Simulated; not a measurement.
`C=C(O)[SiH2]C=O` + `O[SiH](O)S` → `C=C(O)[SiH2]O` + `O=C[SiH](O)S`  (redistribution)

Computed with an electronic-structure code on PBE0-D4/def2-TZVP structures; ΔE is electronic, products minus reactants. CCSD(T)/CBS is the MP2 limit (def2-TZVPP, def2-QZVPP) plus CCSD(T) − MP2 in def2-TZVPP, frozen cores. DFT in def2-TZVPP. B3LYP here is the variant with VWN-RPA as its local correlation; programs differ in this. One conformer a species, not always the lowest.

(1) Is it downhill or uphill in electronic energy at CCSD(T)/CBS, and by how much? (An estimate is asked.)

(2) What do these levels give: PBE-D4, B3LYP-D4, ωB97M-V, r2SCAN, HF/def2-TZVPP, SCS-MP2/def2-QZVPP? (Estimate.)

Largest T1 diagnostic among the species: 0.015.

## Answers

(1) Computed: Uphill: ΔE = +1.7 kcal/mol.

(2) The calculation gave: PBE-D4 1.8, B3LYP-D4 1.6, ωB97M-V 1.6, r2SCAN 1.9, HF/def2-TZVPP 2.1, SCS-MP2/def2-QZVPP 1.5 kcal/mol.

Wall times of runs on species here: PBE0-D4/def2-TZVP vibrational analysis (3 runs), 1.8 to 2.1 min each. They ran on 2 to 4 threads of Arm Neoverse V1 or Arm Neoverse V2 (where recorded). Some shared hosts; development build.
